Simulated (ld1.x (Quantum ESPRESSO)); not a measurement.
**radon ultrasoft: all-electron and pseudo phase curves**

```json
{
 "Element": "radon",
 "Generator": "ld1.x (Quantum ESPRESSO) 7.5",
 "Type": "ultrasoft",
 "Functional": "PBE",
 "Relativity": "scalar-relativistic",
 "Frozen core": "[Xe] 4f14",
 "Valence charge": "18",
 "Reference configuration": "5d10 6s2 6p6",
 "Partial waves": "6s (bound): rcut 1.30, rcutus 1.65 bohr; 6s channel at -1.25 Ry: rcut 1.30, rcutus 1.65 bohr; 6p (bound): rcut 1.45, rcutus 1.75 bohr; 6p channel at 2.05 Ry: rcut 1.45, rcutus 1.75 bohr; 5d (bound): rcut 1.95, rcutus 2.05 bohr; 5d channel at -2.95 Ry: rcut 1.95, rcutus 2.05 bohr; 5f channel at 0.05 Ry: rcut 1.40, rcutus 1.60 bohr; 5f channel at 1.9 Ry: rcut 1.40, rcutus 1.60 bohr",
 "Local potential": "all-electron potential smoothed inside 1.45 bohr (lloc = -1)",
 "Core correction": "none",
 "Augmentation charge": "PSQ, inside the norm-conserving radii"
}
```

The phase is arctan(r·u′/u) with u = r·R(r), unwrapped; energies in Ry, scanned from -5 to 5 Ry. A pole is an energy at which the radial function vanishes at the test radius. The pseudo phase is shifted by a multiple of π to meet the all-electron one at the reference energy, and phase errors are pseudo minus all-electron; the curves can meet again beyond the range given. Levels narrower than the energy grid can be missing from the lists of poles.

```
channel  radius (bohr)  reference energy (Ry)  poles, all-electron  poles, pseudo  unbroken range about the reference energy with phases within 0.05 rad  phase error 1 Ry above the reference energy (rad)
      s           2.26                  -1.61                 0.03           0.03                                                              below 4.1                                             -0.000
      p           2.26                  -0.57                 2.42           2.42                                                        the whole range                                             +0.000
      d           2.26                  -3.40                -3.26   -3.26, -2.63                                                             below -2.7                                             -3.125
      f           2.26                   0.05                 2.61           2.61                                                        the whole range                                             +0.000
```

Note: ghost states, extra bound levels that the all-electron valence spectrum of the same l lacks: s at -167.7 eV, p at -70.5 eV (d not tested). A true bound ghost makes a file unfit for plane-wave use. Its overlap operator is not positive definite in a basis up to 400 Ry (lowest eigenvalue d -1.35), so the file is unfit for use: the generalised eigenproblem breaks down once the basis is large enough, and its test numbers describe a broken file.

Phases in the d channel:

```json
{"E (Ry)": "-5.00", "all-electron": "1.343", "pseudo": "1.324"}
{"E (Ry)": "-4.48", "all-electron": "1.312", "pseudo": "1.296"}
{"E (Ry)": "-3.96", "all-electron": "1.230", "pseudo": "1.217"}
{"E (Ry)": "-3.44", "all-electron": "-1.132", "pseudo": "-1.133"}
{"E (Ry)": "-2.92", "all-electron": "-1.712", "pseudo": "-1.712"}
{"E (Ry)": "-2.40", "all-electron": "-1.777", "pseudo": "-4.902"}
{"E (Ry)": "-1.88", "all-electron": "-1.819", "pseudo": "-4.934"}
{"E (Ry)": "-1.36", "all-electron": "-1.860", "pseudo": "-4.958"}
{"E (Ry)": "-0.84", "all-electron": "-1.911", "pseudo": "-4.980"}
{"E (Ry)": "-0.32", "all-electron": "-1.980", "pseudo": "-5.003"}
{"E (Ry)": "0.20", "all-electron": "-2.087", "pseudo": "-5.029"}
{"E (Ry)": "0.72", "all-electron": "-2.277", "pseudo": "-5.058"}
{"E (Ry)": "1.24", "all-electron": "-2.670", "pseudo": "-5.093"}
{"E (Ry)": "1.76", "all-electron": "-3.386", "pseudo": "-5.136"}
{"E (Ry)": "2.28", "all-electron": "-3.998", "pseudo": "-5.189"}
{"E (Ry)": "2.80", "all-electron": "-4.298", "pseudo": "-5.258"}
{"E (Ry)": "3.32", "all-electron": "-4.450", "pseudo": "-5.350"}
{"E (Ry)": "3.84", "all-electron": "-4.541", "pseudo": "-5.476"}
{"E (Ry)": "4.36", "all-electron": "-4.601", "pseudo": "-5.652"}
{"E (Ry)": "4.88", "all-electron": "-4.645", "pseudo": "-5.898"}
```

Time and hardware: the run behind this took 2.1 s of wall time on one thread (processor not recorded).
